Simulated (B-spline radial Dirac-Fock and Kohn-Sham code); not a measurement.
## Radiative decay of the 1s hole in Cf⁴⁺

System: the Cf⁴⁺ ion, configuration [Rn] 5f8.

The run's input, task.json:

```json
{"items": [{
  "Z": 98,
  "q": 4,
  "cfg": [[1, 0, 2], [2, 0, 2], [2, 1, 6], [3, 0, 2], [3, 1, 6], [3, 2, 10], [4, 0, 2], [4, 1, 6], [4, 2, 10], [4, 3, 14], [5, 0, 2], [5, 1, 6], [5, 2, 10], [5, 3, 8], [6, 0, 2], [6, 1, 6]],
  "A": 251,
  "rrms": 5.8435,
  "do": ["binding", "quiet", "decay"],
  "holes": ["K", "L1", "L2", "L3", "M1", "M2", "M3", "M4", "M5", "N1", "N2", "N3", "N4", "N5", "N6", "N7"]
}]}
```

Launch: `python xray_run.py task.json out`

These are calculated numbers from a B-spline atomic structure program; the model is one-electron (LDA, Dirac) transition rates at Dirac-Fock energies.

| line | multipole | energy (eV) | rate (s⁻¹) | share (%) |
| --- | --- | --- | --- | --- |
| K-L1 | M1 | 108915.0 | 3.31e+14 | 0.186 |
| Kα2 (K-L2) | E1 | 109826.9 | 5.38e+16 | 30.3 |
| Kα1 (K-L3) | E1 | 115028.9 | 8.35e+16 | 47.0 |
| K-M1 | M1 | 128165.5 | 1.07e+14 | 0.0602 |
| Kβ3 (K-M2) | E1 | 128579.6 | 9.61e+15 | 5.41 |
| Kβ1 (K-M3) | E1 | 129807.8 | 1.92e+16 | 10.8 |
| Kβ5'' (K-M4) | E2 | 130448.0 | 3.91e+14 | 0.220 |
| Kβ5' (K-M5) | E2 | 130684.7 | 4.29e+14 | 0.241 |
| K-N1 | M1 | 133113.1 | 3.20e+13 | 0.0180 |
| Kβ2'' (K-N2) | E1 | 133304.1 | 2.45e+15 | 1.38 |
| Kβ2' (K-N3) | E1 | 133637.3 | 5.14e+15 | 2.89 |
| K-N4 | E2 | 133938.2 | 1.20e+14 | 0.0678 |
| K-N5 | E2 | 133998.0 | 1.33e+14 | 0.0748 |
| K-O2 | E1 | 134592.5 | 6.29e+14 | 0.354 |
| K-O3 | E1 | 134676.0 | 1.32e+15 | 0.743 |
| K-O4 | E2 | 134795.2 | 2.77e+13 | 0.0156 |
| K-O5 | E2 | 134807.8 | 3.03e+13 | 0.0170 |
| K-P2 | E1 | 134907.4 | 1.20e+14 | 0.0677 |
| K-P3 | E1 | 134923.0 | 2.38e+14 | 0.134 |

The listed lines hold 100.0 % of the radiative rate. The radiative width is 117 eV in the length form and 120 eV in the velocity form; the two differ because the transition energies are not eigenvalue differences of the potential that gave the orbitals. Kα2/Kα1 is 0.644 and Kβ/Kα is 0.291.
